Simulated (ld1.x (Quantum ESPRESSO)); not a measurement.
**Cutoff test, lutetium, TM**

| Quantity | Value |
| --- | --- |
| Element | lutetium |
| Generator | ld1.x (Quantum ESPRESSO) 7.5 |
| Type | norm-conserving Troullier–Martins (Kleinman–Bylander form) |
| Functional | PW91 |
| Relativity | scalar-relativistic |
| Frozen core | [Kr] 4d10 4f14 |
| Valence charge | 11 |
| Reference configuration | 5s2 5p6 5d1 6s0 6p0 (charge +2) |
| Partial waves | 5s (bound): rc 1.05 bohr; 5p (bound): rc 2.10 bohr; 5d (bound): rc 2.55 bohr |
| Local potential | all-electron potential smoothed inside 1.50 bohr (lloc = -1) |
| Core correction | Bessel-smoothed model core, default radius (core density twice the valence density) |

The pseudo-atom Hamiltonian at the reference potential is diagonalised in spherical Bessel functions j_l(qr) that vanish at 20 bohr, with q² up to the cutoff. All-electron valence levels (Ry): 5s -5.5760, 6s -1.2140, 5p -3.4115, 6p -0.8459, 5d -1.1114.

Problem. How do the lowest levels (Ry) of each channel move with the cutoff, and are there ghosts?

Solution.

```
cutoff (Ry)     s #1     s #2     s #3     p #1     p #2     p #3     d #1     d #2     f #1     f #2  Σ f·Δε (mRy)
          8  -4.8164  -1.1225  -0.4623  -3.1256  -0.7970  -0.3414  -0.9759  -0.3979  -0.3194  -0.1766        3370.3
         12  -4.9351  -1.1301  -0.4646  -3.3580  -0.8372  -0.3565  -1.0661  -0.4224  -0.3206  -0.1774        1648.2
         21  -5.3268  -1.1788  -0.4813  -3.4107  -0.8521  -0.3626  -1.1099  -0.4341  -0.3217  -0.1781         504.8
         30  -5.4898  -1.2024  -0.4895  -3.4111  -0.8527  -0.3630  -1.1113  -0.4346  -0.3220  -0.1783         174.9
         45  -5.5343  -1.2092  -0.4919  -3.4115  -0.8528  -0.3630  -1.1114  -0.4346  -0.3221  -0.1784          83.5
         55  -5.5394  -1.2102  -0.4923  -3.4115  -0.8529  -0.3631  -1.1114  -0.4346  -0.3221  -0.1784          73.3
         70  -5.5583  -1.2140  -0.4937  -3.4115  -0.8529  -0.3631  -1.1114  -0.4346  -0.3221  -0.1784          35.4
        100  -5.5731  -1.2170  -0.4948  -3.4115  -0.8529  -0.3631  -1.1114  -0.4346  -0.3221  -0.1784           6.0
        120  -5.5733  -1.2171  -0.4948  -3.4115  -0.8529  -0.3631  -1.1114  -0.4346  -0.3221  -0.1784           5.5
        180  -5.5758  -1.2175  -0.4950  -3.4115  -0.8529  -0.3631  -1.1114  -0.4346  -0.3221  -0.1784           0.5
        230  -5.5759  -1.2176  -0.4950  -3.4115  -0.8529  -0.3631  -1.1114  -0.4346  -0.3221  -0.1784           0.4
        400  -5.5761  -1.2176  -0.4950  -3.4115  -0.8529  -0.3631  -1.1114  -0.4346  -0.3221  -0.1784           0.0
```

Result: no extra level below or beside the all-electron valence levels (s, p, d, f tested); 10 mRy is reached at 90 Ry and 1 mRy at 180 Ry.

Cost: the run behind this took 2.3 s of wall time on one thread (processor not recorded).
